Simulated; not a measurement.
Isolated molecules relaxed with PBE0-D4/def2-TZVP; ΔE leaves out vibrations. CCSD(T)/CBS is the MP2 limit (def2-TZVPP, def2-QZVPP) plus CCSD(T) − MP2 in def2-TZVPP, frozen cores. This one scheme is used for every species. DFT in def2-TZVPP. B3LYP here is the variant with VWN-RPA as its local correlation; programs differ in this. Each species was taken in one conformer, which may not be the lowest.

`O[SiH2][SiH2][SiH2]F` + `O=CO` → `O=CO[SiH2]F` + `O[SiH2][SiH3]`  (cleavage of the Si–Si bond)

`O[SiH2][SiH2][SiH2]F`:

```xyz
12

O     0.935   -0.166    1.900
Si   -0.218   -1.169    1.261
Si   -1.132    0.049   -0.515
Si    0.651    1.198   -1.505
F     0.187    1.896   -2.877
H     1.428   -0.474    2.662
H    -1.233   -1.549    2.286
H     0.390   -2.434    0.758
H    -2.165    1.008   -0.034
H    -1.760   -0.884   -1.491
H     1.162    2.265   -0.609
H     1.755    0.259   -1.835
```

`O=CO`:

Cartesian coordinates in Å:
```
O 0.871 -1.007 0.102
C -0.003 -0.296 -0.294
O -0.408 0.828 0.301
H -0.595 -0.469 -1.204
H 0.135 0.945 1.095
```

`O=CO[SiH2]F`:

Cartesian coordinates in Å:
```
O -0.020 -0.646 -1.799
C -0.779 0.114 -1.279
O -0.688 0.528 -0.007
Si 0.507 -0.060 1.006
F 1.913 0.525 0.560
H -1.647 0.569 -1.776
H 0.551 -1.532 0.971
H 0.163 0.502 2.324
```

`O[SiH2][SiH3]`:

Cartesian coordinates in Å:
```
O -1.460 0.616 1.334
Si 0.127 0.511 0.880
Si 0.418 -0.761 -1.071
H -2.077 0.997 0.708
H 0.716 1.864 0.654
H 0.826 -0.122 2.026
H 1.855 -0.775 -1.461
H -0.364 -0.166 -2.192
H -0.041 -2.163 -0.879
```

```json
{"level": "B3LYP-D4", "ΔE (kJ/mol)": "-89.4", "difference from CCSD(T)/CBS": "4.5"}
{"level": "ωB97X-V", "ΔE (kJ/mol)": "-89.6", "difference from CCSD(T)/CBS": "4.3"}
{"level": "B2PLYP", "ΔE (kJ/mol)": "-97.3", "difference from CCSD(T)/CBS": "-3.4"}
{"level": "HF/def2-TZVPP", "ΔE (kJ/mol)": "-115.1", "difference from CCSD(T)/CBS": "-21.2"}
{"level": "MP2/def2-TZVPP", "ΔE (kJ/mol)": "-100.6", "difference from CCSD(T)/CBS": "-6.7"}
{"level": "SCS-MP2/def2-TZVPP", "ΔE (kJ/mol)": "-104.4", "difference from CCSD(T)/CBS": "-10.5"}
{"level": "HF/def2-QZVPP", "ΔE (kJ/mol)": "-117.4", "difference from CCSD(T)/CBS": "-23.5"}
{"level": "SCS-MP2/def2-QZVPP", "ΔE (kJ/mol)": "-104.3", "difference from CCSD(T)/CBS": "-10.4"}
{"level": "HF/CBS(def2)", "ΔE (kJ/mol)": "-117.7", "difference from CCSD(T)/CBS": "-23.8"}
{"level": "MP2/CBS(def2)", "ΔE (kJ/mol)": "-99.2", "difference from CCSD(T)/CBS": "-5.3"}
{"level": "CCSD(T)/CBS", "ΔE (kJ/mol)": "-93.9", "difference from CCSD(T)/CBS": "0"}
```

Largest T1 diagnostic among the species: 0.016.

The D4 term adds +3.3 kJ/mol with B3LYP and +2.2 kJ/mol with PBE0; it sums over pairs of atoms, weighted by their polarisabilities, and B3LYP, whose exchange is more repulsive, gets the larger term. In def2-TZVPP, CCSD(T) changes the Hartree–Fock value by +19.8 kJ/mol (the triples alone add +2.6 kJ/mol) and MP2 changes it by +14.5 kJ/mol. From PBE to PBE0 (25 % exact exchange), in def2-TZVPP and without D4, ΔE moves by −7.1 kJ/mol.

CCSD(T)/CBS has its own doubt, a few kJ/mol and more with outer-core shells, so smaller differences from it don't rank the levels.

Wall-clock times of runs on species here (5 to 12 atoms): PBE0-D4/def2-TZVPP single point (4 runs), 1.6 to 3.6 s each on 2 to 4 threads; B3LYP-D4/def2-TZVPP single point (4 runs), 2 to 6 s each on 2 to 4 threads; MP2/def2-QZVPP single point (3 runs), 11 to 25 s each on 2 to 4 threads; PBE0-D4/def2-TZVP relaxation (4 runs), 11 s to 1.9 min each on 2 to 4 threads; PBE0-D4/def2-TZVP vibrational analysis (3 runs), 51 s to 1.7 min each on 2 threads; CCSD(T)/def2-QZVPP single point, 8 min on 2 threads. They ran on various AMD EPYC and Arm Neoverse processors (where recorded). Some hosts were shared, and the program was a development build.
